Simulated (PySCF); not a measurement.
## Basis-set dependence of the excitation energy of Ra⁺

Ra⁺ [Rn] 7s1 (2S) → Ra⁺ [Rn] 7p1 (2P). All values are computed (PySCF 2.14, energy differences of UHF-based or UKS calculations, no spin-orbit coupling). Values in eV.

```json
{"basis": "aug-cc-pVDZ-X2C", "Hamiltonian": "spin-free X2C", "functions": "70", "UHF": "2.736", "r2SCAN": "2.720", "PBE0": "2.812"}
{"basis": "ANO-RCC-VTZP", "Hamiltonian": "spin-free X2C", "functions": "97", "UHF": "2.744", "r2SCAN": "2.767", "PBE0": "2.855"}
{"basis": "aug-cc-pVTZ-X2C", "Hamiltonian": "spin-free X2C", "functions": "100", "UHF": "2.724", "r2SCAN": "2.710", "PBE0": "2.818"}
{"basis": "aug-cc-pwCVTZ-X2C", "Hamiltonian": "spin-free X2C", "functions": "125", "UHF": "2.723", "r2SCAN": "n/a", "PBE0": "n/a"}
```

Reference for a calculation without spin-orbit coupling: 3.049 eV (measured, between term centres; NIST).
